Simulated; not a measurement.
Input:

```yaml
crystal:
  periodic: [false, false, false]
  atoms:
    - { symbol: Ta, position_ang: [0.0, 0.0, 0.0] }
    - { symbol: F, position_ang: [2.28, 0.0, 0.0] }
    - { symbol: O, position_ang: [0.0, 0.0, 2.02] }
    - { symbol: H, position_ang: [-0.2547, -0.9174, 2.3571] }
    - { symbol: Cl, position_ang: [0.0, 0.0, -2.47] }
    - { symbol: F, position_ang: [-0.965, 1.6714, 0.0] }
    - { symbol: F, position_ang: [-0.965, -1.6714, 0.0] }
    - { symbol: O, position_ang: [0.7315, 1.7488, -1.3375] }
    - { symbol: Al, position_ang: [2.0414, 1.6374, -2.5377] }
    - { symbol: H, position_ang: [2.4173, 0.2554, -3.156] }
    - { symbol: H, position_ang: [2.8134, 2.9218, -2.9712] }
    - { symbol: H, position_ang: [1.9139, 1.0347, -0.7914] }
basis:
  gaussian: { orbitals: def2-SVP }
hamiltonian:
  xc: pbe
relax:
  f_tol: 0.15
  max_steps: 25
  restrain:
    - { distance: [0, 7], at: 3.22, k: 30.0 }
    - { distance: [11, 1], at: 2.12, k: 30.0 }
    - { distance: [0, 1], at: 1.93, k: 30.0 }
    - { distance: [11, 7], at: 1.01, k: 30.0 }
```

Launched with:

```bash
$ dft run input.yaml --threads 4 --pin off --max-ram 5120MiB --backend cpu --events-out ev --progress --plain --runs-dir out
```

Hardware: 4 threads of Arm Neoverse V2, with other jobs on the host.

Question: Roughly how long does this run take, and how much memory?

Answer: 75 s, with a peak of 0.26 GiB, for 25 ionic steps.
